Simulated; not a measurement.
Ideal-gas functions of BFGeH4O, SMILES `FB[O][GeH3]` at 298.15 K and 1 bar, from a frequency run at PBE0-D4/def2-TZVP.

Molar mass 122.45 g/mol, point group Cs (symmetry number 1), electronic degeneracy 1, moments of inertia 13.938, 298.494, 305.927 u Å². Harmonic wavenumbers (cm⁻¹, unscaled): 63, 117, 162, 376, 634, 644, 753, 859, 869, 876, 925, 1106, 1209, 1451, 2173, 2191, 2193, 2595.

Use S(trans) = R[1.5 ln M + 2.5 ln T − 1.1517]; rotational temperatures θ = 24.2544 K / I; S(rot) = R[ln(√π/σ · √(T³/θAθBθC)) + 1.5]; for each mode x = 1.438777 ν̃/T, S = R[x/(eˣ − 1) − ln(1 − e⁻ˣ)] and H = RT x/(eˣ − 1); 1 cm⁻¹ = 0.0119627 kJ/mol; R = 8.31446 J/(mol·K).

Question: By hand: the entropy, in J/(mol·K).

Answer: Translation 168.8. Rotation: θ = 1.7402, 0.0813, 0.0793 K, giving 107.0. Vibration, mode by mode: 18.25, 13.18, 10.57, 4.42, 1.65, 1.59, 1.04, 0.69, 0.66, 0.64, 0.53, 0.25, 0.17, 0.06, 0.00, 0.00, 0.00, 0.00, in all 53.7. Electronic 0.0. Sum 329.5 J/(mol·K).

Question: By hand: H − E and G − E in kJ/mol, counted from the electronic energy.

Answer: Zero-point energy ½ × 19196 × 0.0119627 = 114.8; thermal vibration 8.2; translation, rotation and pV give 4 RT = 9.9. H − E = 132.9 kJ/mol, and G − E = 132.9 − 298.15 × 329.5/1000 = 34.7 kJ/mol.

Vibration gives 16 % of the entropy, 31.4 J/(mol·K) of it from the modes under 150 cm⁻¹: soft modes count most, and the harmonic formula is weakest for them. The sum counts one conformer and one mirror image; others add a mixing term.

Wall-clock times of runs on this molecule (8 atoms): PBE0-D4/def2-TZVP relaxation, 36 s; PBE0-D4/def2-TZVP vibrational analysis, 98 s. They ran on 2 threads of Arm Neoverse V2. The hosts were shared with other jobs. The program was a development build.
